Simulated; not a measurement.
The numbers below are computed, except where a source is named.
Question: Level of theory: scalar-relativistic Kohn-Sham, LB94 model potential, spin-polarised, spherical densities, finite nucleus; open shells are filled with parallel spins first (spin-orbit coupling, left out, can overturn this in heavy ions); Fermi nuclear charge, rms radius of each element as measured or else 0.836 A^(1/3) + 0.57 fm (a radial shooting solver on a logarithmic mesh with Libxc functionals). Response by self-consistent Sternheimer equations with the Hartree and adiabatic LDA kernel, the relativistic mass of each level held fixed and spin-orbit coupling left out. For heavy and open-shell atoms this level of theory can miss by tens of per cent. Estimate the static dipole polarisabilities of Pb4+ ([Xe] 4f14 5d10) and At7+ ([Xe] 4f14 5d10) and the C6 coefficients of the three pairs.

Answer: alpha = 3.820 and 1.869 bohr^3; C6 = 20.33 (Pb4+-Pb4+), 12.27 (Pb4+-At7+), 7.675 (At7+-At7+) hartree bohr^6.

Run times: of two timed runs behind this, the shorter took 2.9 s of wall time and the longer 3 s, on one thread (processor not recorded).
